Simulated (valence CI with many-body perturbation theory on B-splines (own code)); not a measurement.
## Basis-set convergence for W³⁺

Computed by relativistic CI+MBPT: three valence electrons over a frozen Dirac-Fock core [Xe] 4f14, a basis of 7 s, 7 p, 8 d, 6 f, 4 g, 1 h functions for each j, with the one-electron correlation potential Σ1, the two-electron term Σ2, the three-electron term Σ3, Breit, model QED; selected CI, second order for the rest (own B-spline code, finite nucleus).

Against 28 firmly paired measured levels this calculation errs by 984 cm⁻¹ on average and by 1986 at most. With 3 doubtful pairs counted in, the figures over all 31 are 1017 and 1986. The measured levels come from a selection out of J. Phys. B 45, 035001 (2012). Only levels of the ground parity were solved; by the run's estimate the other parity begins above the calculated levels, which can be wrong where configurations are misplaced. One more measured level in the calculated range could not be paired, and is not counted in the errors above.

The reference run has the lowest level 5d3 4F_3/2 and an ionisation energy of 37.9181 eV. Its largest variational space holds 9832 state functions.

Names give the largest LS component (configuration and term), which can be under half, so a name can repeat, a term be missing and a line seem to break the LS rules; names also repeat where a configuration has a term twice. Letters in brackets count levels of one name in rising energy.

Changed runs:
A. basis 6 s, 6 p, 5 d, 5 f, 1 g
B. basis 5 s, 5 p, 4 d, 4 f

Excitation energies of the reference run in cm⁻¹, and shifts in cm⁻¹:

```csv
Level,Reference,A,B
5d3 4F_5/2,3443,-34,-56
5d3 4F_7/2,6657,-29,-21
5d3 4F_9/2,9254,+17,+117
5d3 4P_3/2 [a],10772,+153,+421
5d3 4P_1/2,12288,+125,+384
5d3 2G_7/2,15520,+184,+655
5d3 2H_9/2,16363,+183,+778
5d3 4P_5/2,17617,+82,+306
5d3 2P_1/2,18904,+132,+404
5d3 4P_3/2 [b],19019,+132,+367
5d3 2H_11/2,22436,+252,+1112
5d3 2D_5/2 [a],23437,+198,+503
Ionisation energy (eV),37.9181,-0.0393,-0.0566
```

Timing: 3 timed runs behind this needed 78 s to 1.7 min of wall time each, on one thread of Arm Neoverse N1. The hosts were shared with other jobs, which can slow a run.
